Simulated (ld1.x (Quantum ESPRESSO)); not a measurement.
## LDA (PZ) TM dataset for neptunium (Np), fully relativistic all-electron reference.

ld1.x (Quantum ESPRESSO) 7.5 input, shortened:

```
&input
   title='Np', zed=93., rel=2, dft='PZ', iswitch=3,
   config='[Rn] 5f4 6d1 7s1 7p0', rel_dist='average'
 /
 &inputp
   pseudotype=2, tm=.true., lloc=-2, rcloc=1.65,
   nlcc=.true., new_core_ps=.true., rcore=1.00
 /
4
6S  1  0   2.00   0.00  1.95  1.95  0.0
6P  2  1   6.00   0.00  1.70  1.70  0.0
6D  3  2   1.00   0.00  2.20  2.20  0.0
5F  4  3   4.00   0.00  1.25  1.25  0.0
 &test
   configts(1)='5f4 6s2 6p6 6d1 7s1 7p0'
 /
```

Open shells are filled in proportion to 2j + 1 (rel_dist='average').

Occupied shells without a wave of their own: 7s. They enter only through the test configuration that unscreens the potential, and ld1.x also counts them in the model core charge.

All-electron outer shells of the reference configuration (LDA (PZ), scalar-relativistic, ld1.x):

```csv
shell,level (eV),outermost node (bohr),outermost maximum (bohr)
5p,-223.54,0.40,0.69
5d,-110.91,0.42,0.78
6s,-56.43,0.76,1.31
6p,-30.36,0.87,1.58
5f,-10.63,0.43,1.02
7s,-9.73,1.70,3.25
6d,-8.13,1.05,2.32
7p,-5.53,2.14,4.34
```

(1) Is a potential produced?

## Answers

(1) No. ld1.x (Quantum ESPRESSO) 7.5 stopped with "run_pseudo: Errors in PS-KS equation": the pseudo-atom solver did not find the valence states with the expected number of nodes, which is the usual sign of a ghost state.

Time and hardware: the run behind this lasted 0.65 s of wall time on one thread (processor not recorded).
